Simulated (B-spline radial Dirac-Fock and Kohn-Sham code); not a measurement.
Elastic scattering of 1.01 keV electrons by the Cf atom

Method: relativistic (Dirac) partial waves in the static field of the Dirac-Fock atom with Furness-McCarthy exchange, without polarisation or absorption potentials. Computed with an atomic code on a B-spline grid.

The run's input, task.json:

```json
{"items": [{
  "Z": 98,
  "q": 0,
  "cfg": [[1, 0, 2], [2, 0, 2], [2, 1, 6], [3, 0, 2], [3, 1, 6], [3, 2, 10], [4, 0, 2], [4, 1, 6], [4, 2, 10], [4, 3, 14], [5, 0, 2], [5, 1, 6], [5, 2, 10], [5, 3, 10], [6, 0, 2], [6, 1, 6], [7, 0, 2]],
  "A": 251,
  "rrms": 5.8435,
  "do": "elastic",
  "energies": [[1010.0, 0]],
  "theta": [0, 0.5, 1, 2, 4, 8, 12, 16, 24, 32, 45, 60, 75, 90, 105, 120, 135, 150, 165, 180]
}]}
```

Launch: `python xray2_run.py task.json out`

```csv
θ (°),dσ/dΩ (Å²/sr),Sherman function
0,81.8,0.000
0.5,80.5,0.000
1,77.0,0.000
2,64.9,0.000
4,36.8,0.001
8,10.2,0.002
12,3.57,0.001
16,1.51,-0.004
24,0.474,-0.030
32,0.215,-0.016
45,0.138,0.108
60,0.0409,0.027
75,0.0365,-0.171
90,0.0805,0.096
105,0.00760,0.446
120,0.0552,-0.235
135,0.0944,-0.118
150,0.00301,-0.427
165,0.140,0.004
180,0.316,0.000
```

Q: What integrated cross sections go with this distribution?

A: The total elastic cross section is 3.53 Å², the first transport cross section 0.777 Å² and the second, weighted with (3/2) sin²θ, 0.829 Å². The mean deflection is ⟨1 − cos θ⟩ = 0.220, and 9.5 % of the collisions scatter beyond 90°.

On this grid of angles the cross section has minima near 75°, 105°, 150°, from interference among the few low partial waves with large phase shifts.
